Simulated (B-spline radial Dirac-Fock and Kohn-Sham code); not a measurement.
**Auger decay of the N6 hole in Lr³⁺**

System: lawrencium as Lr³⁺, configuration [Rn] 5f14, inside a Watson sphere of charge -3 and radius 1.8 Å (a model of the Madelung potential; inside it an electron's potential energy is raised by 24.0 eV).

Input of the calculation (task.json; shells as n, l, electrons):

```json
{"items": [{
  "Z": 103,
  "q": 3,
  "cfg": [[1, 0, 2], [2, 0, 2], [2, 1, 6], [3, 0, 2], [3, 1, 6], [3, 2, 10], [4, 0, 2], [4, 1, 6], [4, 2, 10], [4, 3, 14], [5, 0, 2], [5, 1, 6], [5, 2, 10], [5, 3, 14], [6, 0, 2], [6, 1, 6]],
  "A": 266,
  "rrms": 5.9465,
  "watson": [-3, 1.8],
  "do": ["binding", "quiet", "decay"],
  "holes": ["K", "L1", "L2", "L3", "M1", "M2", "M3", "M4", "M5", "N1", "N2", "N3", "N4", "N5", "N6", "N7"]
}]}
```

Launch: `python xray_run.py task.json out`

Level of theory: a relativistic independent-particle model: LDA orbitals of the hole state, radiative multipoles to third order, Auger rates from the Coulomb interaction with a continuum orbital, Dirac-Fock energies; a B-spline atomic structure program. Kinetic energies are configuration averages from the vacuum level; the two-hole energies are estimated from single-hole states.

| transition | kinetic energy (eV) | width (meV) | share (%) |
| --- | --- | --- | --- |
| N6-O2O4 | 43.47 | 15.1 | 1.4 |
| N6-O2O5 | 58.18 | 36.9 | 3.5 |
| N6-O1O6 | 120.2 | 82.7 | 7.8 |
| N6-O1O7 | 123.0 | 19.7 | 1.9 |
| N6-O3O4 | 157.8 | 42.2 | 4.0 |
| N6-O3O5 | 176.9 | 28.8 | 2.7 |
| N6-O2O6 | 211.3 | 77.7 | 7.3 |
| N6-O2O7 | 213.4 | 16.3 | 1.5 |
| N6-O3O6 | 327.2 | 116 | 11.0 |
| N6-O4O6 | 462.3 | 103 | 9.7 |
| N6-O5O6 | 478.1 | 155 | 14.7 |
| N6-O6P1 | 568.2 | 13.7 | 1.3 |
| N6-O6P2 | 599.3 | 12.7 | 1.2 |
| N6-O6P3 | 620.2 | 16.7 | 1.6 |
| N6-O6O6 | 629.8 | 93.3 | 8.8 |
| N6-O6O7 | 632.0 | 152 | 14.3 |

The listed channels hold 93 % of the non-radiative rate. Summed by principal shells, of 1.06 eV in all: NOO 92.7 %, NOP 7.2 %.
